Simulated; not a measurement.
# Nudged elastic band run: GaH$_{6}$NO

Input file:

```yaml
crystal:
  periodic: [false, false, false]
  atoms:
    - { symbol: Ga, position_ang: [-0.831653, -0.576471, 0.18756] }
    - { symbol: O, position_ang: [-1.219899, 1.212801, -0.133145] }
    - { symbol: H, position_ang: [-1.03657, -1.560004, -1.044192] }
    - { symbol: H, position_ang: [-0.949432, -0.987323, 1.712632] }
    - { symbol: H, position_ang: [1.026043, 0.994892, -0.141488] }
    - { symbol: "N", position_ang: [1.240433, 0.003989, 0.068512] }
    - { symbol: H, position_ang: [-1.821663, 1.340494, -0.88643] }
    - { symbol: H, position_ang: [1.789858, -0.044478, 0.935797] }
    - { symbol: H, position_ang: [1.802685, -0.383902, -0.699244] }
magnetization:
  spin_polarized: true
basis:
  gaussian: { orbitals: def2-SVP }
hamiltonian:
  xc: pbe
  dispersion: d4
neb:
  order_check: false
  images: 9
  f_tol: 0.05
  max_iterations: 60
  final_atoms:
    - { symbol: Ga, position_ang: [-0.54453512, -0.82058889, 0.28658452] }
    - { symbol: O, position_ang: [-0.95652491, 1.272349, -0.08326472] }
    - { symbol: H, position_ang: [-1.10259478, -1.53107593, -1.00972212] }
    - { symbol: H, position_ang: [-1.00402695, -1.03785367, 1.7741366] }
    - { symbol: H, position_ang: [0.07281296, 1.20911849, -0.17146609] }
    - { symbol: "N", position_ang: [1.2187182, -0.06327094, 0.05286891] }
    - { symbol: H, position_ang: [-1.29277602, 1.42636902, -0.98742997] }
    - { symbol: H, position_ang: [1.83430976, -0.04232803, 0.87482372] }
    - { symbol: H, position_ang: [1.77441885, -0.41272105, -0.73652885] }
  initial_path:
    images:
      - { positions_ang: [[-0.831653, -0.576471, 0.18756], [-1.219899, 1.212801, -0.133145], [-1.03657, -1.560004, -1.044192], [-0.949432, -0.987323, 1.712632], [1.026043, 0.994892, -0.141488], [1.240433, 0.003989, 0.068512], [-1.821663, 1.340494, -0.88643], [1.789858, -0.044478, 0.935797], [1.802685, -0.383902, -0.699244]] }
      - { positions_ang: [[-0.81607646, -0.65793361, 0.2015379], [-1.16113739, 1.1930623, -0.17789707], [-1.06240835, -1.62725174, -1.01913755], [-0.99251152, -1.01877301, 1.71725755], [0.88648001, 0.97035651, -0.16648883], [1.24691449, -0.00183679, 0.06518558], [-1.71758547, 1.46081068, -0.83826412], [1.79093183, 0.0242148, 0.92010513], [1.82519486, -0.34265113, -0.70229659]] }
      - { positions_ang: [[-0.80049991, -0.73939622, 0.2155158], [-1.10237579, 1.1733236, -0.22264913], [-1.08824671, -1.69449949, -0.99408309], [-1.03559104, -1.05022303, 1.72188311], [0.74691702, 0.94582102, -0.19148967], [1.25339599, -0.00766258, 0.06185915], [-1.61350794, 1.58112736, -0.79009824], [1.79200567, 0.09290759, 0.90441326], [1.84770472, -0.30140026, -0.70534919]] }
      - { positions_ang: [[-0.78492337, -0.82085884, 0.22949369], [-1.04361418, 1.15358489, -0.2674012], [-1.11408506, -1.76174723, -0.96902864], [-1.07867056, -1.08167304, 1.72650866], [0.60735403, 0.92128553, -0.2164905], [1.25987748, -0.01348837, 0.05853273], [-1.50943041, 1.70144404, -0.74193235], [1.7930795, 0.16160039, 0.88872139], [1.87021457, -0.26014938, -0.70840178]] }
      - { positions_ang: [[-0.76934683, -0.90232145, 0.24347159], [-0.98485258, 1.13384619, -0.31215326], [-1.13992341, -1.82899498, -0.94397419], [-1.12175008, -1.11312305, 1.73113421], [0.46779104, 0.89675004, -0.24149134], [1.26635898, -0.01931415, 0.0552063], [-1.40535288, 1.82176072, -0.69376647], [1.79415334, 0.23029318, 0.87302952], [1.89272443, -0.21889851, -0.71145437]] }
      - { positions_ang: [[-0.75377028, -0.98378406, 0.25744949], [-0.92609097, 1.11410749, -0.35690533], [-1.16576177, -1.89624272, -0.91891973], [-1.1648296, -1.14457307, 1.73575976], [0.32822805, 0.87221455, -0.26649217], [1.27284047, -0.02513994, 0.05187988], [-1.30127536, 1.94207741, -0.64560059], [1.79522717, 0.29898598, 0.85733766], [1.91523429, -0.17764764, -0.71450697]] }
      - { positions_ang: [[-0.71192325, -0.95114502, 0.2632765], [-0.93217776, 1.14575579, -0.30217721], [-1.15312837, -1.82320936, -0.93708021], [-1.13266907, -1.12322919, 1.74343513], [0.27714503, 0.93959534, -0.24748695], [1.26201602, -0.03276614, 0.05207768], [-1.29957549, 1.83893573, -0.71396647], [1.80304369, 0.23072318, 0.86083487], [1.8870712, -0.22466232, -0.71891134]] }
      - { positions_ang: [[-0.67007622, -0.91850599, 0.2691035], [-0.93826455, 1.17740409, -0.24744908], [-1.14049497, -1.750176, -0.95524069], [-1.10050854, -1.10188531, 1.7511105], [0.22606201, 1.00697613, -0.22848174], [1.25119156, -0.04039234, 0.05227549], [-1.29787562, 1.73579405, -0.78233234], [1.81086021, 0.16246038, 0.86433208], [1.85890811, -0.271677, -0.72331572]] }
      - { positions_ang: [[-0.62822918, -0.88586696, 0.27493051], [-0.94435133, 1.20905239, -0.19272096], [-1.12786157, -1.67714265, -0.97340117], [-1.06834801, -1.08054143, 1.75878586], [0.17497899, 1.07435691, -0.20947652], [1.24036711, -0.04801854, 0.0524733], [-1.29617575, 1.63265237, -0.85069822], [1.81867672, 0.09419758, 0.8678293], [1.83074503, -0.31869169, -0.7277201]] }
      - { positions_ang: [[-0.58638215, -0.85322792, 0.28075751], [-0.95043812, 1.2407007, -0.13799284], [-1.11522817, -1.60410929, -0.99156165], [-1.03618748, -1.05919755, 1.76646123], [0.12389598, 1.1417377, -0.1904713], [1.22954265, -0.05564474, 0.0526711], [-1.29447589, 1.52951069, -0.91906409], [1.82649324, 0.02593477, 0.87132651], [1.80258194, -0.36570637, -0.73212447]] }
      - { positions_ang: [[-0.54453512, -0.82058889, 0.28658452], [-0.95652491, 1.272349, -0.08326472], [-1.10259478, -1.53107593, -1.00972212], [-1.00402695, -1.03785367, 1.7741366], [0.07281296, 1.20911849, -0.17146609], [1.2187182, -0.06327094, 0.05286891], [-1.29277602, 1.42636902, -0.98742997], [1.83430976, -0.04232803, 0.87482372], [1.77441885, -0.41272105, -0.73652885]] }
```

Launched with:

```bash
$ dft run input.yaml --threads 2 --pin off --max-ram 3072MiB --backend cpu --events-out ev --progress --plain --runs-dir out
```

Output, in part (warnings, iteration lines, the closing report on the highest movable image, with atoms numbered from 0):

```
NEB end point (image 0): max|allowed force component| = 2.022e-2 eV/Å (the criterion of neb.relax_end_points is 1.000e-2)
NEB end point (image 10): max|allowed force component| = 2.011e-2 eV/Å (the criterion of neb.relax_end_points is 1.000e-2)
NEB iter   1: max|band force component| = 6.841e0 eV/Å  barrier→ = 1.3083 eV  barrier← = 0.8645 eV  Δτ_max = 0.2000 Å  (306 SCF iters)
NEB iter   2: max|band force component| = 1.122e0 eV/Å  barrier→ = 0.6790 eV  barrier← = 0.2351 eV  Δτ_max = 0.1989 Å  (282 SCF iters)
NEB iter   3: max|band force component| = 8.893e-1 eV/Å  barrier→ = 0.6130 eV  barrier← = 0.1692 eV  Δτ_max = 0.1231 Å  (282 SCF iters)
NEB iter   4: max|band force component| = 7.585e-1 eV/Å  barrier→ = 0.6176 eV  barrier← = 0.1737 eV  Δτ_max = 0.1942 Å  (259 SCF iters)
NEB iter   5: max|band force component| = 8.049e-1 eV/Å  barrier→ = 0.6078 eV  barrier← = 0.1639 eV  Δτ_max = 0.0990 Å  (272 SCF iters)
NEB iter   6: max|band force component| = 7.207e-1 eV/Å  barrier→ = 0.5873 eV  barrier← = 0.1434 eV  Δτ_max = 0.0995 Å  (264 SCF iters)
NEB iter   7: max|band force component| = 7.632e-1 eV/Å  barrier→ = 0.5652 eV  barrier← = 0.1214 eV  Δτ_max = 0.0501 Å  (261 SCF iters)
NEB iter   8: max|band force component| = 6.330e-1 eV/Å  barrier→ = 0.5617 eV  barrier← = 0.1178 eV  Δτ_max = 0.0503 Å  (264 SCF iters)
NEB iter   9: max|band force component| = 5.882e-1 eV/Å  barrier→ = 0.5362 eV  barrier← = 0.0924 eV  Δτ_max = 0.0500 Å  (261 SCF iters)
NEB iter  10: max|band force component| = 5.453e-1 eV/Å  barrier→ = 0.5021 eV  barrier← = 0.0583 eV  Δτ_max = 0.0501 Å  (263 SCF iters)
NEB iter  11: max|band force component| = 4.992e-1 eV/Å  barrier→ = 0.4751 eV  barrier← = 0.0313 eV  CI = image 9  Δτ_max = 0.0501 Å  (248 SCF iters)
NEB iter  12: max|band force component| = 4.789e-1 eV/Å  barrier→ = 0.4786 eV  barrier← = 0.0348 eV  CI = image 9  Δτ_max = 0.1000 Å  (261 SCF iters)
NEB iter  13: max|band force component| = 3.567e-1 eV/Å  barrier→ = 0.4767 eV  barrier← = 0.0329 eV  CI = image 9  Δτ_max = 0.0991 Å  (259 SCF iters)
NEB iter  14: max|band force component| = 3.429e-1 eV/Å  barrier→ = 0.4758 eV  barrier← = 0.0320 eV  CI = image 9  Δτ_max = 0.0993 Å  (262 SCF iters)
NEB iter  15: max|band force component| = 3.659e-1 eV/Å  barrier→ = 0.4759 eV  barrier← = 0.0321 eV  CI = image 9  Δτ_max = 0.2000 Å  (262 SCF iters)
NEB iter  16: max|band force component| = 2.941e-1 eV/Å  barrier→ = 0.4759 eV  barrier← = 0.0321 eV  CI = image 9  Δτ_max = 0.1955 Å  (273 SCF iters)
NEB iter  17: max|band force component| = 3.474e-1 eV/Å  barrier→ = 0.4759 eV  barrier← = 0.0320 eV  CI = image 9  Δτ_max = 0.1007 Å  (264 SCF iters)
NEB iter  18: max|band force component| = 4.873e-1 eV/Å  barrier→ = 0.4759 eV  barrier← = 0.0320 eV  CI = image 9  Δτ_max = 0.0503 Å  (254 SCF iters)
NEB iter  19: max|band force component| = 2.590e-1 eV/Å  barrier→ = 0.4759 eV  barrier← = 0.0320 eV  CI = image 9  Δτ_max = 0.0502 Å  (252 SCF iters)
NEB iter  20: max|band force component| = 1.971e-1 eV/Å  barrier→ = 0.4759 eV  barrier← = 0.0320 eV  CI = image 9  Δτ_max = 0.1001 Å  (257 SCF iters)
NEB iter  21: max|band force component| = 3.158e-1 eV/Å  barrier→ = 0.4759 eV  barrier← = 0.0320 eV  CI = image 9  Δτ_max = 0.1008 Å  (252 SCF iters)
NEB iter  22: max|band force component| = 1.796e-1 eV/Å  barrier→ = 0.4759 eV  barrier← = 0.0320 eV  CI = image 9  Δτ_max = 0.1150 Å  (251 SCF iters)
NEB iter  23: max|band force component| = 1.654e-1 eV/Å  barrier→ = 0.4759 eV  barrier← = 0.0320 eV  CI = image 9  Δτ_max = 0.0370 Å  (255 SCF iters)
NEB iter  24: max|band force component| = 6.547e-2 eV/Å  barrier→ = 0.4759 eV  barrier← = 0.0320 eV  CI = image 9  Δτ_max = 0.0115 Å  (232 SCF iters)
NEB iter  25: max|band force component| = 6.050e-2 eV/Å  barrier→ = 0.4759 eV  barrier← = 0.0320 eV  CI = image 9  Δτ_max = 0.0023 Å  (216 SCF iters)
NEB iter  26: max|band force component| = 2.283e-2 eV/Å  barrier→ = 0.4759 eV  barrier← = 0.0320 eV  CI = image 9  Δτ_max = 0.0000 Å  (447 SCF iters)
Total energy: -55991.86286039 eV, -2057.6630074716 hartree
Atom 0 at    -0.639585    -0.792559     0.274560 Å, force     0.000002    -0.000004     0.000000 eV/Å
Atom 1 at    -0.907624     1.221471    -0.077926 Å, force     0.000007    -0.000003    -0.000003 eV/Å
Atom 2 at    -1.103945    -1.576110    -1.014906 Å, force    -0.000000     0.000001    -0.000000 eV/Å
Atom 3 at    -1.022708    -1.054659     1.775353 Å, force    -0.000000     0.000000     0.000000 eV/Å
Atom 4 at     0.237245     1.028127    -0.152299 Å, force    -0.000001     0.000002     0.000000 eV/Å
Atom 5 at     1.174347    -0.003708     0.043734 Å, force    -0.000000     0.000002     0.000001 eV/Å
Atom 6 at    -1.268929     1.439565    -0.957721 Å, force     0.000001    -0.000001     0.000001 eV/Å
Atom 7 at     1.791159     0.055904     0.863063 Å, force    -0.000002    -0.000002    -0.000007 eV/Å
Atom 8 at     1.739841    -0.318035    -0.753856 Å, force    -0.000005     0.000003     0.000007 eV/Å
Dipole moment:     0.369253     0.131930    -0.307583 e Å
```

It converged. A vibrational analysis at the climbing image gives one clearly imaginary mode, 607i cm⁻¹: a first-order saddle point. The orbitals stay closed-shell, which can raise the energy where a bond breaks towards radicals; this wasn't checked here.

Final band (atoms are numbered from 1 in the order of the input):

| image | path coordinate (Å) | energy (eV) | H5–N6 (Å) | O2–H5 (Å) |
| --- | --- | --- | --- | --- |
| 0 | 0.00 | 0.00 | 1.04 | 2.26 |
| 1 | 0.14 | 0.00 | 1.04 | 2.18 |
| 2 | 0.28 | 0.01 | 1.04 | 2.09 |
| 3 | 0.41 | 0.02 | 1.04 | 1.99 |
| 4 | 0.55 | 0.05 | 1.05 | 1.87 |
| 5 | 0.69 | 0.10 | 1.06 | 1.74 |
| 6 | 0.83 | 0.18 | 1.10 | 1.59 |
| 7 | 0.96 | 0.31 | 1.16 | 1.44 |
| 8 | 1.10 | 0.44 | 1.27 | 1.29 |
| 9 | 1.24 | 0.48 | 1.41 | 1.16 |
| 10 | 1.57 | 0.44 | 1.73 | 1.04 |

Time of the run: 6.1 min on 2 threads of Intel(R) Xeon(R) Platinum 8488C (Sapphire Rapids), on a shared host, peak memory 0.17 GiB.
